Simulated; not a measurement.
Db0.5+, configuration [Rn] 5f14 6d3 7s1.5 (fractional occupations, a model configuration). Method: Dirac Kohn-Sham, BLYP, spin-unpolarised, spherical densities, point nucleus; open shells are shared between the two j in proportion to 2j + 1; computed with a radial shooting solver on a logarithmic mesh with Libxc functionals.

Spin-orbit splittings of the eigenvalues, e(l+1/2) - e(l-1/2), with zeta = 2 splitting/(2l+1) and mean radii in bohr:

shell  occ.  splitting (eV)  zeta (eV)  <r> j=l-1/2  <r> j=l+1/2
2p        6            7595       5063      0.03589      0.04810
3p        6            1810       1207       0.1110       0.1328
3d       10           331.9      132.7       0.1136       0.1197
4p        6           502.0      334.7       0.2530       0.2937
4d       10           85.88      34.35       0.2862       0.2975
4f       14           24.52      7.007       0.2782       0.2835
5p        6           135.8      90.56       0.5281       0.6119
5d       10           19.71      7.883       0.6598       0.6872
5f       14           3.329     0.9512       0.8895       0.9165
6p        6           22.69      15.13        1.221        1.493
6d        3           1.186     0.4746        2.334        2.550

Cost: the run behind this took 0.27 s of wall time on one thread (processor not recorded).
